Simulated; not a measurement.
Reactions of Cl2FHSSn, SMILES `[F][Sn]([SH])([Cl])[Cl]`.

Isolated molecules relaxed with PBE0-D4/def2-TZVP; ΔE leaves out vibrations. CCSD(T)/CBS is the MP2 limit (def2-TZVPP, def2-QZVPP) plus CCSD(T) − MP2 in def2-TZVPP, frozen cores. This one scheme is used for every species, atoms too. Functionals use def2-TZVPP. B3LYP here is the variant with VWN-RPA as its local correlation; programs differ in this. No spin–orbit coupling; open shells (•) take unrestricted orbitals. Spin–orbit coupling would lower the free atoms: a little for F. def2 core potentials past Kr. For In, Sn outer-core shells are correlated without core-valence functions, so the limit isn't a true one: a few kJ/mol of doubt a bond, and 10 to 20 or more in all where bonds break to atoms. Each species was taken in one conformer, which may not be the lowest.

| reaction | PBE0-D4 (eV) | B3LYP-D4 (eV) | r2SCAN-D4 (eV) | CCSD(T)/CBS(def2) (eV) |
| --- | --- | --- | --- | --- |
| `[F][Sn]([SH])([Cl])[Cl]` → `[SH]`• + `[F][Sn]([Cl])[Cl]`• | 2.98 | 2.77 | 2.88 | 3.19 |
| `[F][Sn]([SH])([Cl])[Cl]` + CH₄ → `[CH3][Sn]([SH])([Cl])[Cl]` + H–F | 0.48 | 0.60 | 0.63 | 0.47 |
| `[F][Sn]([SH])([Cl])[Cl]` + H₂ → `[F][SnH]([Cl])[Cl]` + H₂S | 0.41 | 0.43 | 0.45 | 0.44 |
| `[F][Sn]([SH])([Cl])[Cl]` + H₂ → `[F][SnH]([SH])[Cl]` + HCl | 0.61 | 0.66 | 0.68 | 0.66 |
| `[F][Sn]([SH])([Cl])[Cl]` + NH₃ → `[NH2][Sn]([F])([Cl])[Cl]` + H₂S | 0.64 | 0.61 | 0.61 | 0.58 |
| `[F][Sn]([SH])([Cl])[Cl]` → F• + `[SH][Sn]([Cl])[Cl]`• | 4.54 | 4.48 | 4.60 | 4.92 |
| `[F][Sn]([SH])([Cl])[Cl]` + CH₃OH → `C[O][Sn]([SH])([Cl])[Cl]` + H–F | 0.26 | 0.27 | 0.29 | 0.18 |
| `[F][Sn]([SH])([Cl])[Cl]` + `[NH2][SnH2][CH2][SiH3]` → `[NH2][Sn]([F])([Cl])[Cl]` + `[SiH3][CH2][SnH2][SH]` | -0.16 | -0.14 | -0.15 | -0.17 |
| `[F][Sn]([SH])([Cl])[Cl]` + `C[CH](O)[InH2]` → `[F][SnH]([Cl])[Cl]` + `C[CH](O)[InH][SH]` | -0.50 | -0.48 | -0.54 | -0.49 |
| `[F][Sn]([SH])([Cl])[Cl]` + H₂S → `[SH][Sn]([SH])([Cl])[Cl]` + H–F | -0.24 | -0.14 | -0.11 | -0.20 |

Largest T1 diagnostic: 0.016, for `[F][Sn]([Cl])[Cl]`•.

Wall times of runs on species here (2 to 13 atoms): PBE0-D4/def2-TZVPP single point (21 runs), 0.05 to 6.5 s each on 2 to 4 threads, plus one NVIDIA H100 GPU for 2 of the runs; PBE0-D4/def2-TZVP vibrational analysis (17 runs), 0.15 s to 2.6 min each on 2 to 4 threads. They ran on various AMD EPYC, Arm Neoverse and Intel Xeon processors (where recorded). Some hosts and some GPUs were shared, so the times are rough. The program was a development build.
